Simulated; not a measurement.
Species: the hassium ion Hs3+. Configuration: [Rn] 5f14 6d4 7s1.

Method: scalar-relativistic Kohn-Sham, PBE, spin-unpolarised, spherical densities, point nucleus; computed with a radial shooting solver on a logarithmic mesh with Libxc functionals.

Energy parts (hartree):
part                        energy
total                  -42622.8452
kinetic                 55471.6735
electron-nucleus      -112675.2677
Hartree                 15217.4420
exchange-correlation     -636.6929

Orbitals (lengths in bohr, moments of r in powers of bohr; <r^-3> diverges for s and p1/2; r(90%) holds 90 % of the orbital's charge):
orbital	occ.	eigenvalue (hartree)	r(90%)	<r^-3>
1s	2	-6438.259	0.0198	-
2s	2	-1288.510	0.0693	-
2p	6	-986.8907	0.0717	97690
3s	2	-342.2825	0.169	-
3p	6	-261.5094	0.185	25310
3d	10	-209.8320	0.175	2337
4s	2	-96.37261	0.349	-
4p	6	-70.26009	0.392	7223
4d	10	-50.57351	0.413	625.4
4f	14	-31.73468	0.408	146.3
5s	2	-24.77970	0.683	-
5p	6	-16.21846	0.793	1995
5d	10	-9.19367	0.919	149.9
6s	2	-5.05184	1.44	-
6p	6	-2.88413	1.83	362.5
5f	14	-2.75068	1.22	23.43
6d	4	-1.24968	2.67	15.89
7s	1	-1.23330	3.35	-
7p	0	-0.80677	4.39	55.37

The highest occupied level is 7s at -33.560 eV. For comparison, the ionisation energy in NIST's Atomic Spectra Database is 37.7 eV (semi-empirical). In exact Kohn-Sham theory the highest level is minus the ionisation energy, but local and semilocal functionals leave it too shallow, through self-interaction and a potential that decays too fast; potentials with the right tail come closer.

Beside tabulated values, note that spin-unpolarised runs miss the spin-polarisation part of the exchange energy of open shells, and scalar-relativistic runs lack spin-orbit coupling.

The calculation behind this needed 0.23 s (wall time) on one thread (processor not recorded).
